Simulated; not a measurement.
Geometry optimisation, DFT PBE, scalar-relativistic, plane waves, PAW.

input.yaml

```yaml
crystal:
  lattice:
    - [7.53, 0.0, 0.0]
    - [-3.765, 6.521171, 0.0]
    - [0.0, 0.0, 11.0]
  atoms:
    - { symbol: B, position: [0.0, 0.0, 0.09090909] }
    - { symbol: "N", position: [0.22222222, 0.11111112, 0.09090909] }
    - { symbol: B, position: [1.0e-08, 0.33333335, 0.09090909] }
    - { symbol: "N", position: [0.22222223, 0.44444446, 0.09090909] }
    - { symbol: B, position: [1.0e-08, 0.6666667, 0.09090909] }
    - { symbol: "N", position: [0.22222224, 0.77777781, 0.09090909] }
    - { symbol: B, position: [0.33333333, 0.0, 0.09090909] }
    - { symbol: "N", position: [0.55555556, 0.11111112, 0.09090909] }
    - { symbol: B, position: [0.33333334, 0.33333335, 0.09090909] }
    - { symbol: "N", position: [0.55555557, 0.44444446, 0.09090909] }
    - { symbol: B, position: [0.33333335, 0.6666667, 0.09090909] }
    - { symbol: "N", position: [0.55555557, 0.77777781, 0.09090909] }
    - { symbol: B, position: [0.66666667, 0.0, 0.09090909] }
    - { symbol: "N", position: [0.88888889, 0.11111112, 0.09090909] }
    - { symbol: B, position: [0.66666667, 0.33333335, 0.09090909] }
    - { symbol: "N", position: [0.8888889, 0.44444446, 0.09090909] }
    - { symbol: B, position: [0.66666668, 0.6666667, 0.09090909] }
    - { symbol: "N", position: [0.88888891, 0.77777781, 0.09090909] }
    - { symbol: "N", position: [0.37037039, 0.74074077, 0.22909091] }
    - { symbol: H, position: [0.51851853, 0.4814815, 0.17454545] }
basis:
  ecutwfc: 420.0
kpoints:
  mp_grid: { grid: [2, 2, 1] }
hamiltonian:
  xc: pbe
scf:
  occupations: { method: fermi_dirac, width: 0.05 }
  lower_state_search: "off"
relax:
  f_tol: 0.03
  max_steps: 60
  adjacent_minimum: "off"
```

Launched with:

```bash
$ dft run input.yaml --threads 1 --pin off --max-ram 3072MiB --backend cpu --events-out ev --progress --plain --runs-dir out
```

Q: Where does it end, and by what steps?

A: The forces met the threshold. Limits of this set-up: coarse k mesh, slab without dipole correction. After 15 steps the energy has fallen by 5.658 eV; N19 moved furthest, 1.37 Å. Joined: N12–N19, B13–N19, B17–N19.

| step | energy less start (eV) | largest force component (eV/Å) | accepted |
| --- | --- | --- | --- |
| 0 | 0.0000 | 4.957 | yes |
| 1 | -1.8239 | 2.975 | yes |
| 2 | -2.7921 | 0.901 | yes |
| 3 | -3.1736 | 1.107 | yes |
| 4 | -3.6005 | 1.896 | yes |
| 5 | -4.0028 | 1.566 | yes |
| 6 | -4.2226 | 0.526 | yes |
| 7 | -4.3923 | 0.809 | yes |
| 8 | -4.6911 | 0.795 | yes |
| 9 | -5.0911 | 0.809 | yes |
| 10 | -5.4102 | 0.767 | yes |
| 11 | -5.4692 | 2.075 | yes |
| 12 | -5.6286 | 0.578 | yes |
| 13 | -5.6511 | 0.528 | yes |
| 14 | -5.6574 | 0.068 | yes |
| 15 | -5.6583 | 0.022 | yes |

```xyz
20
Lattice="7.5300 0.0000 0.0000 -3.7650 6.5212 0.0000 0.0000 0.0000 11.0000" Properties=species:S:1:pos:R:3
B -0.087 0.001 1.009
N 1.170 0.726 1.029
B -1.334 2.160 1.006
N -0.080 2.892 1.063
B -2.595 4.364 1.029
N -1.342 5.083 1.014
B 2.423 -0.005 1.016
N 3.677 0.723 0.994
B 1.113 2.143 1.112
N 2.421 2.897 1.384
B -0.029 4.385 1.039
N 1.179 5.022 0.250
B 4.944 -0.072 1.005
N 6.200 0.723 0.989
B 3.734 2.135 1.069
N 4.936 2.899 1.019
B 2.356 4.442 1.101
N 3.683 5.083 1.043
N 1.162 5.112 1.853
H 2.448 2.906 2.417
```

Run time: 36 s on 1 thread of AMD EPYC 9B45 (Zen 5) (shared host), peak memory 0.71 GiB.
